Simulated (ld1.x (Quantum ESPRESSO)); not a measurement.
# radon (Rn): RRKJ pseudisation with PBE, fully relativistic reference atom.

ld1.x (Quantum ESPRESSO) 7.5 was run on this input:

```
&input
   title='Rn', zed=86., rel=2, dft='PBE', iswitch=3,
   config='[Xe] 4f14 5d10 6s2 6p4', rel_dist='average',
   nld=5, rlderiv=1.80, eminld=-7.0, emaxld=5.0, deld=0.02
 /
 &inputp
   pseudotype=2, tm=.false., lloc=-2, rcloc=1.50,
   nlcc=.false.,
   file_pseudopw='Rn.UPF', file_wfcaegen='ae.wfc', file_wfcncgen='nc.wfc', file_beta='beta', file_chi='chi'
 /
3
6S  1  0   2.00   0.00  1.50  1.50  0.0
6P  2  1   4.00   0.00  1.60  1.60  0.0
5D  3  2  10.00   0.00  1.65  1.65  0.0
 &test
   configts(1)='5d10 6s2 6p4'
 /
```

Command:

```bash
ld1.x < Rn.in > Rn.out
```

Output (shortened: banner, matrices, multipoles, cross overlaps and the repeated all-electron block are left out):

```
[... start of the log left out ...]
      This function has    0 nodes for 0 < r <    1.485

      Wfc   6P  rcut= 1.601  Estimated cut-off energy=       66.40 Ry
      This function has    0 nodes for 0 < r <    1.601

      Wfc   6P  rcut= 1.601  Estimated cut-off energy=       65.06 Ry
      This function has    0 nodes for 0 < r <    1.601

      Wfc   5D  rcut= 1.642  Estimated cut-off energy=       89.19 Ry
      This function has    0 nodes for 0 < r <    1.642

      Wfc   5D  rcut= 1.642  Estimated cut-off energy=       88.96 Ry
      This function has    0 nodes for 0 < r <    1.642

     ------------------- End of pseudopotential generation -------------------

     Computing logarithmic derivative in   1.80295

       Warning: n=1, l=0 expected 0 nodes, found 1
       Setting wfc to zero for this iteration
       (This warning will only be printed once per wavefunction)

       Warning: n=3, l=2 expected 0 nodes, found 1
       Setting wfc to zero for this iteration
       (This warning will only be printed once per wavefunction)

       Warning: n=2, l=1 expected 0 nodes, found 1
       Setting wfc to zero for this iteration
       (This warning will only be printed once per wavefunction)

 %%%%%%%%%%%%%%%%%%%%%%%%%%%%%%%%%%%%%%%%%%%%%%%%%%%%%%%%%%%%%%%%%%%%%%%%%%%%%%
     Error in routine run_pseudo (1):
     Errors in PS-KS equation
 %%%%%%%%%%%%%%%%%%%%%%%%%%%%%%%%%%%%%%%%%%%%%%%%%%%%%%%%%%%%%%%%%%%%%%%%%%%%%%

     stopping ...
```

The run stopped because the pseudo-atom solver did not find the valence states with the expected number of nodes, which is the usual sign of a ghost state.

The run took about 0.61 s on one core of a shared server CPU.
